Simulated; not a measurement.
One change: `CC([SiH3])[AsH2]` becomes `CC([SiH3])Cl`.

PBE0-D4/def2-TZVP geometries, multiplicity 1.

Scalar relativity is left out up to krypton.

```csv
property,`CC([SiH3])[AsH2]`
HOMO–LUMO gap (PBE/def2-TZVPP) / eV,5.41
size of the dipole moment (PBE/def2-TZVPP) / D,1.14
LUMO energy (B3LYP/def2-TZVPP) / eV,-0.17
size of the dipole moment (B3LYP/def2-TZVPP) / D,1.09
zero-point energy (PBE0-D4/def2-TZVP) / kJ/mol,252.1
"ideal-gas entropy at 298 K and 1 bar (rigid rotor, harmonic PBE0-D4/def2-TZVP) / J/(mol·K)",356
```

(1) Give the same properties after the change, and the shifts. (An estimate is asked.)

## Answers

(1) The program gave:
| property | `CC([SiH3])Cl` | shift |
| --- | --- | --- |
| HOMO–LUMO gap (PBE/def2-TZVPP) / eV | 5.89 | 0.48 |
| size of the dipole moment (PBE/def2-TZVPP) / D | 1.71 | 0.57 |
| LUMO energy (B3LYP/def2-TZVPP) / eV | -0.06 | 0.11 |
| size of the dipole moment (B3LYP/def2-TZVPP) / D | 1.78 | 0.69 |
| zero-point energy (PBE0-D4/def2-TZVP) / kJ/mol | 213.2 | -38.9 |
| ideal-gas entropy at 298 K and 1 bar (rigid rotor, harmonic PBE0-D4/def2-TZVP) / J/(mol·K) | 327 | -29 |

With PBE0 the HOMO falls by 0.71 eV and the LUMO rises by 0.12 eV, so the gap widens by about 0.83 eV. PBE moves the HOMO by -0.50 eV and ωB97M-V by -0.80 eV. The zero-point energy changes by -38.9 kJ/mol with -6 modes. Dipoles are sizes alone; their direction can turn.

Positive LUMOs are unbound, so they and the gaps depend on the basis.

B3LYP here is the variant with VWN-RPA as its local correlation; programs differ in this.

Wall-clock times of runs on species here (11 to 13 atoms): PBE0-D4/def2-TZVPP single point (2 runs), 2.9 to 4.6 s each; B97M-V/def2-TZVPP single point (2 runs), 9 to 13 s each; wB97M-V/def2-TZVPP single point (2 runs), 11 to 17 s each; PBE0-D4/def2-TZVP relaxation (2 runs), 20 to 42 s each; PBE0-D4/def2-TZVP vibrational analysis (2 runs), 2.2 to 4.2 min each. They ran on 4 threads of Arm Neoverse V1. The hosts were shared, so the times are rough. The program was a development build.
